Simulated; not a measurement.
CH5AsOS, SMILES `O[AsH]CS` at its PBE0-D4/def2-TZVP geometry, where that method's forces vanish. The species carries charge 0 and has multiplicity 1.

```xyz
9

O    -0.3484    1.1240   -1.6178
As   -1.0846   -0.1731   -0.6149
C     0.5270   -0.6040    0.4374
S     0.8294    0.6559    1.6930
H    -0.6403    1.9737   -1.2775
H    -0.8358   -1.2526   -1.6704
H     1.3879   -0.5745   -0.2315
H     0.4567   -1.6003    0.8776
H    -0.2919    0.4508    2.4040
```

(1) What forces (eV/Å) does r2SCAN-D4/def2-TZVPP give on these atoms in the Gaussian-basis code of the program? (Best estimate.)

Results:

(1) The calculation gave: 
```
O1   0.118  0.070 -0.133
As2 -0.229 -0.075  0.046
C3   0.081 -0.152 -0.063
S4   0.059  0.133  0.113
H5  -0.031  0.027  0.035
H6   0.022  0.003 -0.008
H7  -0.007 -0.001  0.012
H8   0.002 -0.002 -0.010
H9  -0.016 -0.002  0.008
```

Wall-clock times of runs on this molecule (9 atoms): PBE0-D4/def2-TZVPP single point, 3.4 s; PBE0-D4/def2-TZVP vibrational analysis, 2.4 min. They ran on 4 threads (processor not recorded). The program was a development build.
